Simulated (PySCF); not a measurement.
H₆F₂Si₃ (SMILES F[SiH](F)[SiH2][SiH3]), singlet, at a GFN2-xTB geometry; PBE0/6-31G, IEF-PCM(acetonitrile) (PySCF).

The PySCF input:
```python
from pyscf import gto, scf, dft, solvent

mol = gto.M(
    atom='''
Si   -2.348445   -0.452623    0.355409
Si   -0.506360   -0.490611   -1.065132
Si    1.453653    0.290461   -0.156799
F     1.196995    1.777773    0.400121
F     1.709874   -0.481812    1.231119
H    -2.123559   -1.270693    1.550456
H    -3.557028   -0.970218   -0.295994
H    -2.655042    0.907827    0.806093
H    -0.751367    0.284787   -2.295827
H    -0.236207   -1.850824   -1.568217
H     2.777513    0.374287   -0.746365
''',
    basis='6-31g',
    charge=0,
    spin=0,
    verbose=4,
)

mf = dft.RKS(mol)
mf.xc = 'pbe0'
mf = mf.PCM()
mf.with_solvent.method = 'IEF-PCM'
mf.with_solvent.eps = 35.688
mf.with_solvent.vdw_scale = 1.4
mf.kernel()
```

### Question
What does PySCF print? Leave out banner, timings and long lists.

### Answer

```
PySCF version 2.14.0

[INPUT] verbose = 4
[INPUT] num. atoms = 11
[INPUT] num. electrons = 66
[INPUT] charge = 0
[INPUT] spin (= nelec alpha-beta = 2S) = 0
[INPUT] symmetry False subgroup None
[INPUT] Mole.unit = angstrom
[INPUT] Symbol           X                Y                Z      unit          X                Y                Z       unit  Magmom
[INPUT]  1 Si    -2.348445000000  -0.452623000000   0.355409000000 AA   -4.437917868604  -0.855333507679   0.671625672206 Bohr   0.0
[INPUT]  2 Si    -0.506360000000  -0.490611000000  -1.065132000000 AA   -0.956881720435  -0.927120423699  -2.012807766510 Bohr   0.0
[INPUT]  3 Si     1.453653000000   0.290461000000  -0.156799000000 AA    2.747006050152   0.548891739867  -0.296307166606 Bohr   0.0
[INPUT]  4 F      1.196995000000   1.777773000000   0.400121000000 AA    2.261992722474   3.359504081646   0.756119106687 Bohr   0.0
[INPUT]  5 F      1.709874000000  -0.481812000000   1.231119000000 AA    3.231193567515  -0.910492723529   2.326477736748 Bohr   0.0
[INPUT]  6 H     -2.123559000000  -1.270693000000   1.550456000000 AA   -4.012944919355  -2.401261758402   2.929937208189 Bohr   0.0
[INPUT]  7 H     -3.557028000000  -0.970218000000  -0.295994000000 AA   -6.721808737409  -1.833446301123  -0.559347594515 Bohr   0.0
[INPUT]  8 H     -2.655042000000   0.907827000000   0.806093000000 AA   -5.017302229217   1.715544398486   1.523295000929 Bohr   0.0
[INPUT]  9 H     -0.751367000000   0.284787000000  -2.295827000000 AA   -1.419877849036   0.538169433837  -4.338484259382 Bohr   0.0
[INPUT] 10 H     -0.236207000000  -1.850824000000  -1.568217000000 AA   -0.446366538705  -3.497550464772  -2.963500633887 Bohr   0.0
[INPUT] 11 H      2.777513000000   0.374287000000  -0.746365000000 AA    5.248738877419   0.707299921985  -1.410425438961 Bohr   0.0

nuclear repulsion = 362.796582875839
number of shells = 43
number of NR pGTOs = 206
number of NR cGTOs = 69
basis = 6-31g
ecp = {}

******** <class 'pyscf.solvent._attach_solvent.PCMRKS'> ********
method = PCMRKS
initial guess = minao
damping factor = 0
level_shift factor = 0
DIIS = <class 'pyscf.scf.diis.CDIIS'>
diis_start_cycle = 1
diis_space = 8
diis_damp = 0
SCF conv_tol = 1e-09
SCF conv_tol_grad = None
SCF max_cycles = 50
direct_scf = True
direct_scf_tol = 1e-13
XC library pyscf.dft.libxc version 7.1.2
    S. Lehtola, C. Steigemann, M. J. T. Oliveira, and M. A. L. Marques,  SoftwareX 7, 1–5 (2018)
XC functionals = pbe0
    C. Adamo and V. Barone,  J. Chem. Phys. 110, 6158 (1999)
    M. Ernzerhof and G. E. Scuseria,  J. Chem. Phys. 110, 5029 (1999)
radial grids:
    Treutler-Ahlrichs [JCP 102, 346 (1995); DOI:10.1063/1.469408] (M4) radial grids

becke partition: Becke, JCP 88, 2547 (1988); DOI:10.1063/1.454033
pruning grids: <function nwchem_prune>
grids dens level: 3
symmetrized grids: False
atomic radii adjust function: <function treutler_atomic_radii_adjust>
small_rho_cutoff = 0
******** <class 'pyscf.solvent.pcm.PCM'> (In testing) ********

WARN: PCM is an experimental feature. It is still in testing.
Features and APIs may be changed in the future.

lebedev_order = 29 (302 grids per sphere)
eps = 35.688
frozen = False
Set gradient conv threshold to 3.16228e-05
Initial guess from minao.
tot grids = 144912
PCM E_diel = -0.000200417831199694
Solvent Energy = -0.000200417831199694
init E= -1071.29596739737
  HOMO = -0.299766460435701  LUMO = -0.033048491401672  gap/eV = 7.25777
PCM E_diel = -0.00897150108257988
Solvent Energy = -0.00897150108257988
cycle= 1 E= -1070.99584096903  delta_E=  0.3  |g|= 0.768  |ddm|= 2.83
  HOMO = -0.285601502731888  LUMO = -0.0457335025406769  gap/eV = 6.52714
PCM E_diel = -0.000853793046083244
Solvent Energy = -0.000853793046083244
cycle= 2 E= -1070.87645666268  delta_E= 0.119  |g|= 1.17  |ddm|= 1.94
  HOMO = -0.327167645626592  LUMO = -0.0281137779900067  gap/eV = 8.13767
PCM E_diel = -0.00536886621748074
Solvent Energy = -0.00536886621748074
cycle= 3 E= -1071.10537604757  delta_E= -0.229  |g|= 0.0248  |ddm|= 1.19
  HOMO = -0.321453934917758  LUMO = -0.0227930862485235  gap/eV = 8.12698
PCM E_diel = -0.00509738137501516
Solvent Energy = -0.00509738137501516
cycle= 4 E= -1071.10560075955  delta_E= -0.000225  |g|= 0.00848  |ddm|= 0.0698
  HOMO = -0.322717987924145  LUMO = -0.0237504899569356  gap/eV = 8.13532
PCM E_diel = -0.00514113315703487
Solvent Energy = -0.00514113315703487
cycle= 5 E= -1071.10563050902  delta_E= -2.97e-05  |g|= 0.000475  |ddm|= 0.0173
  HOMO = -0.322751310961361  LUMO = -0.0237382425124935  gap/eV = 8.13656
PCM E_diel = -0.00514058041817477
Solvent Energy = -0.00514058041817477
cycle= 6 E= -1071.10563057821  delta_E= -6.92e-08  |g|= 0.000147  |ddm|= 0.00108
  HOMO = -0.322739681750397  LUMO = -0.0237315502557123  gap/eV = 8.13643
PCM E_diel = -0.00514126968253637
Solvent Energy = -0.00514126968253637
cycle= 7 E= -1071.10563058736  delta_E= -9.15e-09  |g|= 4.42e-05  |ddm|= 0.000328
  HOMO = -0.322744438280284  LUMO = -0.0237350506693552  gap/eV = 8.13646
PCM E_diel = -0.00514125963321031
Solvent Energy = -0.00514125963321031
cycle= 8 E= -1071.1056305879  delta_E= -5.36e-10  |g|= 1.84e-05  |ddm|= 6.64e-05
  HOMO = -0.322744590479962  LUMO = -0.0237353455664246  gap/eV = 8.13646
PCM E_diel = -0.00514115490318732
Solvent Energy = -0.00514115490318732
Extra cycle  E= -1071.10563058784  delta_E= 5.64e-11  |g|= 2.71e-05  |ddm|= 3.76e-05
converged SCF energy = -1071.10563058784
```
